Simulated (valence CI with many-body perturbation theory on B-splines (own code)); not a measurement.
**E1 transitions of At IV**

Calculated by valence CI with perturbative core correlation (CI+MBPT): four valence electrons over a frozen Dirac-Fock core [Xe] 4f14 5d10, radial functions for each j: 11 s, 11 p, 9 d, 7 f, 5 g, 2 h, 1 i, with the one-electron correlation potential Σ1 (screened to all orders), the two-electron term Σ2, the three-electron term Σ3, Breit, model QED; selected single and double excitations, second order for the rest, scaled by the run's own slope (own B-spline code, finite nucleus).

No measured spectrum was set against this ion. As an estimate, levels hold to about 250 cm⁻¹ or 0.2 % of their energy and the worst to 1 %, as in measured heavy ions of charge 2 to 7; those with d or f electrons hold less well. Core correlation moves these levels by up to 15000 cm⁻¹, and in measured spectra 5 to 20 % of such shifts remained as error; rates that hang on mixing are uncertain with them. Among the levels kept, up to 280 cm⁻¹ of a level comes from second order outside the variational space, and about a tenth of that is noise between levels of different J, which matters for small intervals. The list stops below the first excitations out of the core.

Lines 1 to 50 of 264 in falling wavelength, among levels below 233101 cm⁻¹, chosen from the strongest by gf and those to the six lowest levels. Wavelengths and rates use the calculated energies, so an error of 300 cm⁻¹ moves a line at 7727 Å by 2.3 % and its rate by three times that or more. Electric multipoles are in the length gauge, E1 and E2 with the static RPA response of the core. Weak lines are less certain than strong ones. Lines between different terms over intervals too small for the method are left out, as are lines whose strength nearly cancels. Where a level lies close to another of its J and parity, the split of strength between their lines is uncertain. The highest levels of a list are the least certain.

Levels are named by their leading jj configuration (3d3/2^4 stands for four electrons in 3d with j = 3/2), which in mixed levels can hold well under half, so a name can repeat and another be missing. Letters in brackets count levels of one name in rising energy.

```csv
λ vac (Å),Upper,Lower,A (s⁻¹),log gf,Branch %
7727,(5f7/2 6s^2 6p3/2) J=3,(6s 6p3/2^3) J=2,8.85e+05,-1.26,0.3
6453,(6s^2 6p3/2 7p1/2) J=2,(6s^2 6p3/2 6d5/2) J=1,2.13e+06,-1.18,0.4
5523,(6s^2 6p1/2 7p3/2) J=1,(6s 6p1/2 6p3/2^2) J=2 [b],4.81e+06,-1.18,0.5
5424,(6s^2 6p3/2 7p3/2) J=2,(6s 6p3/2^3) J=2,2.84e+06,-1.20,0.4
4993,(6s^2 6p3/2 7p1/2) J=2,(6s^2 6p3/2 6d5/2) J=3,5.31e+06,-1.00,1.0
4790,(6s^2 6p1/2 7p1/2) J=1,(6s^2 6p1/2 6d3/2) J=1,6.73e+06,-1.16,1.3
4687,(5f7/2 6s^2 6p3/2) J=4,(6s^2 6p3/2 6d5/2) J=3,5.11e+06,-0.82,1.8
4655,(5f7/2 6s^2 6p3/2) J=2,(6s 6p3/2^3) J=2,3.14e+06,-1.29,0.6
4221,(5f7/2 6s^2 6p3/2) J=3,(6s^2 6p3/2 6d5/2) J=3,7.20e+06,-0.87,2.2
4056,(6s^2 6p3/2 7p3/2) J=2,(6s^2 6p3/2 6d5/2) J=1,3.82e+07,-0.33,5.2
3891,(6s^2 6p1/2 7p1/2) J=0,(6s^2 6p1/2 6d3/2) J=1,1.39e+08,-0.50,25.1
3873,(6s^2 6p3/2 7p1/2) J=1,(6s^2 6p3/2 6d3/2) J=0,1.23e+07,-1.08,2.1
3865,(6s^2 6p3/2 7p1/2) J=1,(6s^2 6p3/2 6d3/2) J=1,8.97e+06,-1.22,1.5
3782,(6s^2 6p3/2 7p1/2) J=2,(6s^2 6p3/2 6d3/2) J=1,2.05e+07,-0.66,3.7
3756,(6s^2 6p3/2 7p1/2) J=1,(6s^2 6p3/2 6d3/2) J=2,5.66e+07,-0.44,9.5
3707,(5f5/2 6s^2 6p3/2) J=3,(6s^2 6p3/2 6d3/2) J=2,2.31e+07,-0.48,7.9
3678,(6s^2 6p3/2 7p1/2) J=2,(6s^2 6p3/2 6d3/2) J=2,2.57e+07,-0.58,4.7
3653,(5f7/2 6s^2 6p1/2) J=3,(6s^2 6p1/2 6d5/2) J=2,4.45e+07,-0.21,14.5
3623,(6s^2 6p1/2 7p1/2) J=1,(6s^2 6p1/2 7s) J=1,1.30e+08,-0.12,25.4
3610,(5f7/2 6s^2 6p3/2) J=2,(6s^2 6p3/2 6d5/2) J=1,2.79e+07,-0.56,5.1
3538,(5f7/2 6s^2 6p1/2) J=4,(6s 6p1/2 6p3/2^2) J=3,3.53e+07,-0.22,15.1
3531,(6s^2 6p1/2 7p1/2) J=1,(6s^2 6p1/2 7s) J=0,6.33e+07,-0.45,12.4
3500,(5f5/2 6s^2 6p1/2) J=2,(6s 6p1/2 6p3/2^2) J=3,2.89e+07,-0.58,6.3
3426,(6s^2 6p3/2 7p3/2) J=2,(6s^2 6p3/2 6d5/2) J=3,1.29e+08,0.05,17.5
3378,(5f5/2 6s^2 6p3/2) J=3,(6s^2 6p3/2 6d3/2) J=3,9.19e+06,-0.96,3.1
3353,(6s^2 6p3/2 7p1/2) J=2,(6s^2 6p3/2 6d3/2) J=3,1.14e+08,-0.02,20.7
3335,(5f5/2 6s^2 6p1/2) J=2,(6s^2 6p1/2 6d3/2) J=1,7.03e+07,-0.23,15.3
3332,(5f5/2 6s^2 6p3/2) J=4,(6s^2 6p3/2 6d5/2) J=3,9.06e+07,0.13,50.0
3324,(6s^2 6p3/2 7p1/2) J=1,(6s^2 6p3/2 7s) J=2,1.05e+08,-0.28,17.6
3314,(6s^2 6p3/2 7p3/2) J=0,(6s^2 6p3/2 6d5/2) J=1,3.33e+08,-0.26,46.8
3312,(6s^2 6p1/2 7p3/2) J=1,(6s^2 6p1/2 6d5/2) J=2,1.13e+08,-0.26,12.2
3284,(6s^2 6p3/2 7p1/2) J=1,(6s^2 6p3/2 7s) J=1,1.44e+08,-0.16,24.1
3262,(6s^2 6p3/2 7p1/2) J=2,(6s^2 6p3/2 7s) J=2,1.49e+08,0.07,27.0
3241,(5f7/2 6s^2 6p3/2) J=3,(6s^2 6p3/2 6d3/2) J=2,1.16e+07,-0.89,3.5
3224,(6s^2 6p3/2 7p1/2) J=2,(6s^2 6p3/2 7s) J=1,4.90e+07,-0.42,8.9
3212,(5f7/2 6s^2 6p3/2) J=4,(6s^2 6p3/2 6d3/2) J=3,6.99e+07,-0.01,25.1
3188,(6s^2 6p1/2 7p3/2) J=2,(6s 6p1/2 6p3/2^2) J=3,4.00e+07,-0.52,5.2
3154,(6s^2 6p1/2 7p3/2) J=2,(6s^2 6p1/2 6d5/2) J=2,6.80e+06,-1.29,0.9
3148,(5f5/2 6s^2 6p3/2) J=2,(6s^2 6p3/2 6d3/2) J=1,6.26e+07,-0.33,19.6
3103,(5f7/2 6s^2 6p3/2) J=2,(6s^2 6p3/2 6d5/2) J=3,1.10e+07,-1.10,2.0
3084,(6s^2 6p1/2 7p1/2) J=0,(6s^2 6p1/2 7s) J=1,2.54e+08,-0.44,45.9
3075,(5f5/2 6s^2 6p3/2) J=2,(6s^2 6p3/2 6d3/2) J=2,2.41e+07,-0.77,7.5
3051,(6s^2 6p1/2 7p3/2) J=2,(6s^2 6p1/2 6d3/2) J=1,1.44e+07,-1.00,1.9
2986,(5f7/2 6s^2 6p3/2) J=3,(6s^2 6p3/2 6d3/2) J=3,3.74e+07,-0.46,11.2
2958,(5f5/2 6s^2 6p3/2) J=1,(6s^2 6p3/2 6d3/2) J=0,8.80e+07,-0.46,17.2
2914,(5f7/2 6s^2 6p3/2) J=3,(6s^2 6p3/2 7s) J=2,8.09e+06,-1.14,2.4
2910,(6s^2 6p3/2 7p3/2) J=1,(6s^2 6p3/2 6d3/2) J=1,1.61e+08,-0.21,21.1
2904,(5f5/2 6s^2 6p1/2) J=3,(6s^2 6p1/2 6d5/2) J=3,8.15e+06,-1.14,2.9
2903,(6s^2 6p3/2 7p3/2) J=3,(6s^2 6p3/2 6d3/2) J=2,2.17e+07,-0.72,2.4
2865,(6s^2 6p3/2 7p1/2) J=1,(6s^2 6p3/2 6d5/2) J=2,2.91e+07,-0.97,4.9
```

How does gf follow from A for the line at 2958 Å?

gf = 1.4992 × (2J+1)_upper × A / σ², with σ = 33802 cm⁻¹ and 2J+1 = 3: gf = 0.346.

Cost: the calculation behind this took 8.3 min of wall time on one thread of Intel Xeon at 2.3 GHz. The host was shared, so the time is rough.
